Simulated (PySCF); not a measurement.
C₃H₇BO₂, SMILES OCB1CCO1.

The structure is a stationary point at B3LYP-D3(BJ)/def2-SVP. This is a generated structure with no PubChem entry under its InChIKey; it may be hypothetical. One conformer was computed; it need not be the lowest.

Vertical ionisation energy (IE) and electron affinity (EA) in eV. Rows of orbital energies are one-electron estimates. Where ΔSCF, EOM or ADC give a negative EA the extra electron is unbound and the value depends on the basis.

| level | IE | EA |
|---|---|---|
| −ε(HOMO), −ε(LUMO), PBE0/def2-TZVP (PySCF) | ? | ? |
| −ε(HOMO), −ε(LUMO), PBE/def2-TZVP (PySCF) | 5.91 | 0.81 |

Q: Complete the blanks. (The exact figures need the calculation; the answer reports its results.)

A: 
- −ε(HOMO), −ε(LUMO), PBE0/def2-TZVP (PySCF), IE: 7.54
- −ε(HOMO), −ε(LUMO), PBE0/def2-TZVP (PySCF), EA: -0.22
